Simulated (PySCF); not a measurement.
# Basis-set dependence of population analyses: `CS[SiH2][SiH2]N`

Compound: CH₉NSSi₂.
Numbering: `[CH3:1][S:2][SiH2:3][SiH2:4][NH2:5]` (hydrogens: H6, H7, H8 on C1; H9, H10 on Si3; H11, H12 on Si4; H13, H14 on N5)

PBE0 throughout (PySCF), one geometry, spherical d and f functions. Geometry: PBE0-D3(BJ)/def2-SVP, one conformer, isolated molecule. Atoms taken as equivalent share a column and are averaged. The first 7 of 9 kinds of atom are listed.

Mulliken charges (e):

```csv
basis,functions,C1,S2,Si3,Si4,N5,H6/H7/H8,H9/H10
STO-3G,46,-0.316,-0.036,+0.310,+0.540,-0.586,+0.082,-0.118
6-31G,75,-0.748,-0.085,+0.274,+0.640,-1.003,+0.214,-0.085
pcSseg-0,75,-0.895,-0.223,+0.185,+0.585,-1.047,+0.282,-0.006
6-31G*,100,-0.691,-0.117,+0.170,+0.453,-0.925,+0.218,-0.051
cc-pVDZ,127,-0.193,-0.191,+0.130,+0.267,-0.313,+0.087,-0.036
def2-SVP,127,-0.176,-0.275,+0.213,+0.364,-0.419,+0.093,-0.056
aug-cc-pVDZ,208,+0.203,-0.117,-0.413,-0.179,-0.300,-0.141,+0.342
"6-311+G(2d,p)",213,-0.633,+0.034,+0.114,+0.487,-0.796,+0.178,-0.049
def2-TZVP,227,-0.357,-0.198,+0.109,+0.245,-0.634,+0.149,-0.019
cc-pVTZ,288,-0.284,-0.185,+0.127,+0.221,-0.357,+0.118,-0.034
IGLO-III,292,-0.548,-0.260,+0.571,+0.692,-0.685,+0.164,-0.165
pcSseg-2,327,-0.122,-0.212,+0.303,+0.512,-0.564,+0.069,-0.107
```

IAO charges (e):

```csv
basis,functions,C1,S2,Si3,Si4,N5,H6/H7/H8,H9/H10
STO-3G,46,-0.489,-0.055,+0.353,+0.599,-0.693,+0.130,-0.118
6-31G,75,-0.511,-0.158,+0.248,+0.507,-0.805,+0.168,-0.070
pcSseg-0,75,-0.504,-0.154,+0.206,+0.497,-0.775,+0.166,-0.056
6-31G*,100,-0.494,-0.164,+0.341,+0.607,-0.826,+0.159,-0.107
cc-pVDZ,127,-0.490,-0.160,+0.341,+0.601,-0.819,+0.157,-0.108
def2-SVP,127,-0.481,-0.158,+0.347,+0.610,-0.810,+0.154,-0.112
aug-cc-pVDZ,208,-0.496,-0.168,+0.346,+0.605,-0.851,+0.161,-0.107
"6-311+G(2d,p)",213,-0.505,-0.165,+0.363,+0.631,-0.861,+0.162,-0.115
def2-TZVP,227,-0.507,-0.163,+0.368,+0.639,-0.859,+0.161,-0.117
cc-pVTZ,288,-0.506,-0.165,+0.360,+0.627,-0.854,+0.162,-0.114
IGLO-III,292,-0.508,-0.158,+0.364,+0.636,-0.864,+0.161,-0.116
pcSseg-2,327,-0.506,-0.162,+0.362,+0.637,-0.862,+0.162,-0.116
```

Some averages cover members that differ in this geometry, most widely: H6/H7/H8, Mulliken in aug-cc-pVDZ -0.162 to -0.131 e.

Which scheme is steadiest as the basis changes?

Largest range over the bases for any column: IAO 0.17 e, Mulliken 1.10 e. IAO charges move least and Mulliken charges most, counted in e. Without the minimal STO-3G basis the ranges are IAO 0.16, Mulliken 1.10 e.

How much do the charges still move between the two largest bases, IGLO-III and pcSseg-2?

At most, over all atoms: Mulliken 0.427 e, IAO 0.004 e.

What do the same runs give for the total energy, the frontier levels and the dipole moment?

```csv
basis,energy (Eh),HOMO (eV),LUMO (eV),μ (D)
STO-3G,-1062.6895,-3.14,5.77,1.25
6-31G,-1074.8115,-6.68,-0.09,2.07
pcSseg-0,-1073.5874,-6.88,-0.24,2.12
6-31G*,-1074.9264,-6.67,-0.13,1.94
cc-pVDZ,-1074.9881,-6.67,-0.04,1.73
def2-SVP,-1074.6097,-6.69,-0.03,1.72
aug-cc-pVDZ,-1075.0055,-6.80,-0.62,1.53
"6-311+G(2d,p)",-1075.0553,-6.79,-0.61,1.54
def2-TZVP,-1075.0660,-6.79,-0.39,1.56
cc-pVTZ,-1075.0730,-6.79,-0.31,1.60
IGLO-III,-1075.0660,-6.74,-0.38,1.44
pcSseg-2,-1075.0876,-6.83,-0.51,1.60
```

The dipole is fixed by the density alone, so its range of 0.87 D shows that the density itself changes with the basis, not only its division among atoms.

Time and hardware: 12 timed runs behind this (inputs of 14 atoms) took 4 to 62 s of wall time each (median 20 s), on one thread of Arm Neoverse V1. Among them: PBE0/STO-3G NMR shielding, 4 s; PBE0/6-31G NMR shielding, 7.9 s; PBE0/def2-SVP NMR shielding, 12 s; PBE0/aug-cc-pVDZ NMR shielding, 28 s; PBE0/IGLO-III NMR shielding, 43 s; PBE0/pcSseg-2 NMR shielding, 62 s. Each time covers all that its run computed. The hosts were shared, so the times are rough.
